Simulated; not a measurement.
Reactions of C2H8BNO, SMILES `BNC(C)O`.

Calculated with an electronic-structure code (gas phase, PBE0-D4/def2-TZVP geometries, no zero-point term in ΔE). CBS: MP2 limit from def2 TZ/QZ plus the TZ coupled-cluster correction, frozen cores. This one scheme is used for every species. DFT in def2-TZVPP. For Ge outer-core shells are correlated without core-valence functions, which leaves a few kJ/mol of doubt a bond. Scalar relativity is left out up to krypton. One conformer a species, not always the lowest.

```json
{"reaction": "`BNC(C)O` + `N=CO` → `BOC=N` + `CC(N)O`", "CCSD(T)/CBS(def2) (eV)": "?"}
{"reaction": "`BNC(C)O` + H₂ → `BNCO` + CH₄", "CCSD(T)/CBS(def2) (eV)": "?"}
{"reaction": "`BNC(C)O` + H₂ → `BNCC` + H₂O", "CCSD(T)/CBS(def2) (eV)": "-0.75"}
{"reaction": "`BNC(C)O` + `N=C(N)F` → `BNC(=N)F` + `CC(N)O`", "CCSD(T)/CBS(def2) (eV)": "0.30"}
{"reaction": "`BNC(C)O` + `CBC` → `BCBC` + `CC(N)O`", "CCSD(T)/CBS(def2) (eV)": "1.41"}
{"reaction": "`BNC(C)O` + `OC(F)Cl` → `BOC(F)Cl` + `CC(N)O`", "CCSD(T)/CBS(def2) (eV)": "0.29"}
{"reaction": "`BNC(C)O` + `C1[O][GeH2][O]1` → `[BH2][GeH]1[O]C[O]1` + `CC(N)O`", "CCSD(T)/CBS(def2) (eV)": "1.67"}
```

Problem. Fill in the missing values. (Best estimate.)

Solution. The program gave: `BNC(C)O` + `N=CO` → `BOC=N` + `CC(N)O`: +0.43 eV; `BNC(C)O` + H₂ → `BNCO` + CH₄: -0.50 eV.

Largest T1 diagnostic: 0.015, for `BOC=N`.

Wall times of runs on species here (2 to 13 atoms): PBE0-D4/def2-TZVPP single point (17 runs), 0.05 to 4 s each on 2 to 4 threads; PBE0-D4/def2-TZVP vibrational analysis (15 runs), 0.15 s to 3.3 min each on 2 threads. They ran on various Arm Neoverse and Intel Xeon processors (where recorded). Some hosts were shared with other jobs. The program was a development build.
